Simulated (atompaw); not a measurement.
# Plane-wave convergence, PAW (atompaw) potential for fluorine (F)

```json
{
 "Element": "fluorine (F)",
 "Generator": "atompaw 4.2.0.5",
 "Type": "PAW",
 "Functional": "LDA (PW92)",
 "Relativity": "scalar-relativistic",
 "Frozen core": "[He]",
 "Valence charge": "7",
 "Reference configuration": "2s2 2p5",
 "Partial waves": "2s (bound): rc 0.85 bohr; 2s channel at -1.85 Ry: rc 0.85 bohr; 2p (bound): rc 1.40 bohr; 2p channel at -0.5 Ry: rc 1.40 bohr; 3d channel at 0.1 Ry: rc 1.40 bohr; 3d channel at 0.85 Ry: rc 1.40 bohr",
 "Local potential": "troulliermartins scheme with l = 3 at 0 Ry, radius 0.95 bohr",
 "Core correction": "smooth core density matched at 1.00 bohr",
 "Augmentation charge": "gaussian compensation charge, radius 1.25 bohr; PAW radius 1.40 bohr; waves and projectors: custom polynom gramschmidtortho"
}
```

The pseudo-atom Hamiltonian at the reference potential is diagonalised in spherical Bessel functions j_l(qr) that vanish at 20 bohr, with q² up to the cutoff. All-electron valence levels (Ry): 2s -2.1792, 2p -0.8302.

**Question.** How do the lowest levels (Ry) of each channel move with the cutoff, and are there ghosts?

**Answer.**

```csv
cutoff (Ry),s #1,s #2,p #1,p #2,d #1,d #2,f #1,f #2,Σ f·Δε (mRy)
8,-1.9941,-0.0005,-0.0877,0.0519,0.0806,0.1943,0.1211,0.2658,4082.5
12,-2.1247,-0.0032,-0.3232,0.0465,0.0806,0.1942,0.1211,0.2658,2643.8
21,-2.1682,-0.0043,-0.7372,0.0437,0.0806,0.1942,0.1211,0.2658,486.8
30,-2.1688,-0.0043,-0.8236,0.0433,0.0806,0.1942,0.1211,0.2658,53.8
45,-2.1733,-0.0043,-0.8294,0.0433,0.0806,0.1942,0.1211,0.2658,15.7
55,-2.1766,-0.0044,-0.8297,0.0433,0.0806,0.1942,0.1211,0.2658,7.8
80,-2.1789,-0.0044,-0.8302,0.0433,0.0806,0.1942,0.1211,0.2658,0.7
100,-2.1791,-0.0044,-0.8302,0.0433,0.0806,0.1942,0.1211,0.2658,0.4
400,-2.1792,-0.0044,-0.8302,0.0433,0.0806,0.1942,0.1211,0.2658,0.0
```

Result: no extra level below or beside the all-electron valence levels (s, p, d, f tested); 10 mRy is reached at 55 Ry and 1 mRy at 80 Ry.

The atompaw run behind this took 1.7 s (wall time) on one thread (processor not recorded).
